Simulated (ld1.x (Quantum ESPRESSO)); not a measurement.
**Scattering properties, TM semilocal potential for Fm (Z = 100)**

| Property | Result |
| --- | --- |
| Element | fermium |
| Generator | ld1.x (Quantum ESPRESSO) 7.5 |
| Type | norm-conserving Troullier–Martins (semilocal form) |
| Functional | PBEsol |
| Relativity | scalar-relativistic |
| Frozen core | [Xe] 4f14 5d10 |
| Valence charge | 22 |
| Reference configuration | 5f11 6s2 6p6 6d1 7s2 7p0 |
| Partial waves | 6s (bound): rc 1.25 bohr; 6d (bound): rc 3.95 bohr; 5f (bound): rc 1.15 bohr; 6p (bound): rc 2.55 bohr |
| Local potential | the p channel |
| Core correction | none |

Occupied shells without a wave of their own: 7s. They enter only through the test configuration that unscreens the potential.

The phase is arctan(r·u′/u) with u = r·R(r), unwrapped; energies in Ry, scanned from -7 to 5 Ry. A pole is an energy at which the radial function vanishes at the test radius. The pseudo phase is shifted by a multiple of π to meet the all-electron one at the reference energy, and phase errors are pseudo minus all-electron; the curves can meet again beyond the range given. Levels narrower than the energy grid can be missing from the lists of poles.

| channel | radius (bohr) | reference energy (Ry) | poles, all-electron | poles, pseudo | unbroken range about the reference energy with phases within 0.05 rad | phase error 1 Ry above the reference energy (rad) |
| --- | --- | --- | --- | --- | --- | --- |
| s | 4.32 | -4.73 | -4.73, 0.04, 3.04 | -4.73, 0.02, 2.97 | below -0.5 | +0.000 |
| p | 4.32 | -2.08 | -2.07, 0.89, 4.29 | -2.07, 0.75, 3.65 | below -0.3 | -0.001 |
| d | 4.32 | -0.12 | 0.07, 2.30 | 0.07, 2.40 | below 0.7 | +0.175 |
| f | 4.32 | -0.72 | -0.71, 1.66, 4.47 | -0.71, 1.66, 4.48 | the whole range | +0.000 |

Phases in the s channel:

| E (Ry) | all-electron | pseudo |
| --- | --- | --- |
| -7.00 | 1.481 | 1.481 |
| -6.48 | 1.477 | 1.477 |
| -5.96 | 1.472 | 1.472 |
| -5.44 | 1.468 | 1.468 |
| -4.92 | 1.462 | 1.462 |
| -4.40 | -1.687 | -1.687 |
| -3.88 | -1.695 | -1.695 |
| -3.36 | -1.706 | -1.706 |
| -2.84 | -1.720 | -1.720 |
| -2.32 | -1.741 | -1.741 |
| -1.80 | -1.773 | -1.773 |
| -1.28 | -1.836 | -1.836 |
| -0.76 | -2.071 | -2.074 |
| -0.24 | -4.459 | -4.474 |
| 0.28 | -4.810 | -4.817 |
| 0.80 | -5.014 | -5.031 |
| 1.32 | -6.166 | -6.358 |
| 1.84 | -7.582 | -7.606 |
| 2.36 | -7.763 | -7.772 |
| 2.88 | -7.837 | -7.844 |
| 3.40 | -7.889 | -7.898 |
| 3.92 | -7.945 | -7.959 |
| 4.44 | -8.041 | -8.083 |
| 4.96 | -8.467 | -8.975 |

The run behind this needed 11 s (wall time) on one thread (processor not recorded).
